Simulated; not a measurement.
Reactions of CH₅FOSn (`C[O][SnH2][F]`).

Isolated molecules relaxed with PBE0-D4/def2-TZVP; ΔE leaves out vibrations. CCSD(T)/CBS is the MP2 limit (def2-TZVPP, def2-QZVPP) plus CCSD(T) − MP2 in def2-TZVPP, frozen cores. This one scheme is used for every species, atoms too. Open shells (•) are unrestricted, without spin–orbit coupling. Elements past krypton have def2 core potentials. Bonds to Br, Ge, Sn are less sure, by a few kJ/mol each and by 10 to 20 or more in all where they break to atoms, as the def2 sets lack core-valence functions. Scalar relativity is left out up to krypton. One conformer a species, not always the lowest. Close contacts that the SMILES don't draw, and that count in the energies: Al···F 2.02 Å in `FC[SiH2][AlH][Cl]`.

Q: Order these by ΔE at CCSD(T)/CBS, lowest first. (Best estimate.)
A. `C[O][SnH2][F]` + `FC[SiH2][AlH][Cl]` → `FC[SiH2][SnH2][F]` + `C[O][AlH][Cl]`
B. `C[O][SnH2][F]` + HBr → `C[O][SnH2][Br]` + H–F
C. `C[O][SnH2][F]` → H• + `C[O][SnH][F]`•
D. `C[O][SnH2][F]` + `CC(=N)O` → `C/N=C(\C)O` + `[OH][SnH2][F]`
E. `C[O][SnH2][F]` + `C[NH][GeH]([Cl])[O]C` → `C[NH][SnH]([F])[O]C` + `C[O][GeH2][Cl]`
F. `C[O][SnH2][F]` + `CC(C)O[SiH]` → `C[O][SnH3]` + `CC(C)O[Si]F`
G. `C[O][SnH2][F]` + H₂O → `C[O][SnH2][OH]` + H–F
H. `C[O][SnH2][F]` + `F[C](F)F`• → `C[O][SnH][F]`• + trifluoromethane

A: H (-149.2 kJ/mol), F (-131.2 kJ/mol), A (-106.5 kJ/mol), B (-53.4 kJ/mol), D (-25.4 kJ/mol), E (+24.7 kJ/mol), G (+41.4 kJ/mol), C (+329.7 kJ/mol).

Largest T1 diagnostic: 0.019, for `C[O][SnH][F]`•.

Wall-clock times of runs on species here (2 to 14 atoms): PBE0-D4/def2-TZVPP single point (21 runs), 0.15 to 8.5 s each on 2 to 4 threads, plus one NVIDIA H100 GPU for 2 of the runs; PBE0-D4/def2-TZVP vibrational analysis (15 runs), 0.8 s to 3.2 min each on 2 to 4 threads. They ran on various AMD EPYC, Arm Neoverse and Intel Xeon processors (where recorded). Some hosts and some GPUs were shared, so the times are rough. The program was a development build.
